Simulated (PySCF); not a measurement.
The PySCF input:
```python
from pyscf import gto, scf, dft

mol = gto.Mole()
mol.atom = '''
    B    -0.00000000   -0.00000000   -0.70456544
    O     0.00000000    0.00000000    0.44035340
'''
mol.basis = 'def2-tzvp'
mol.charge = 1
mol.spin = 2
mol.verbose = 4
mol.build()

mf = dft.UKS(mol)
mf.xc = 'tpss'
mf.kernel()
```

Task: Predict the <S^2> from TPSS/def2-TZVP run with PySCF.

Result: 2.002

Task: Give the total energy at the level TPSS/def2-TZVP.

Result: -99.5474 Eh

Task: Estimate the HOMO energy that TPSS/def2-TZVP returns for this input.

Result: -17.55 eV

Task: Estimate the Mulliken (on the basis functions themselves) charges in atom order that TPSS/def2-TZVP returns for this input.

Result: B1 0.56, O2 0.44

Task: What number of basis functions does TPSS/def2-TZVP give?

Result: 62

These values belong to the state on which the SCF converged, which isn't shown to be the lowest.
